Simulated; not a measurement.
`F[SiH2]OP` and `F[SiH2]O[SiH2]Cl` differ in one atom or group.

PBE0-D4/def2-TZVP geometries, multiplicity 1. Each molecule was computed in one conformer, which needn't be the lowest.

| property | `F[SiH2]OP` |
| --- | --- |
| HOMO energy (PBE0/def2-TZVPP) / eV | -7.47 |
| HOMO–LUMO gap (ωB97M-V/def2-TZVPP) / eV | 11.10 |
| ideal-gas entropy at 298 K and 1 bar (rigid rotor, harmonic PBE0-D4/def2-TZVP) / J/(mol·K) | 334 |
| size of the dipole moment (B3LYP/def2-TZVPP) / D | 1.25 |
| HOMO energy (B3LYP/def2-TZVPP) / eV | -7.28 |
| HOMO–LUMO gap (PBE/def2-TZVPP) / eV | 4.76 |

Problem. Give the same properties after the change, and the shifts. (Estimate.)

Solution. The calculation gave: 
```
                                                                                  property  `F[SiH2]O[SiH2]Cl`  shift
                                                        HOMO energy (PBE0/def2-TZVPP) / eV               -9.04  -1.57
                                                   HOMO–LUMO gap (ωB97M-V/def2-TZVPP) / eV               13.18   2.08
ideal-gas entropy at 298 K and 1 bar (rigid rotor, harmonic PBE0-D4/def2-TZVP) / J/(mol·K)                 378     44
                                          size of the dipole moment (B3LYP/def2-TZVPP) / D                1.36   0.11
                                                       HOMO energy (B3LYP/def2-TZVPP) / eV               -8.80  -1.52
                                                       HOMO–LUMO gap (PBE/def2-TZVPP) / eV                6.93   2.17
```

With PBE0 the HOMO falls by 1.57 eV and the LUMO rises by 0.68 eV, so the gap widens by about 2.25 eV. PBE moves the HOMO by -1.41 eV and ωB97M-V by -1.57 eV. The zero-point energy changes by 4.6 kJ/mol with +3 modes. Dipoles are sizes alone; their direction can turn. Modes under 60 cm⁻¹, often nearly free rotors, make the harmonic entropy too high.

B3LYP here is the variant with VWN-RPA as its local correlation; programs differ in this.

Wall-clock times of runs on species here (8 to 9 atoms): PBE0-D4/def2-TZVPP single point (2 runs), 3 to 5 s each; B97M-V/def2-TZVPP single point (2 runs), 11 to 12 s each; wB97M-V/def2-TZVPP single point (2 runs), 13 to 19 s each; PBE0-D4/def2-TZVP relaxation (2 runs), 34 s to 2.4 min each; PBE0-D4/def2-TZVP vibrational analysis (2 runs), 1.8 to 3.2 min each. They ran on 2 to 4 threads of Arm Neoverse N1 or Arm Neoverse V1. The hosts were shared, so the times are rough. The program was a development build.
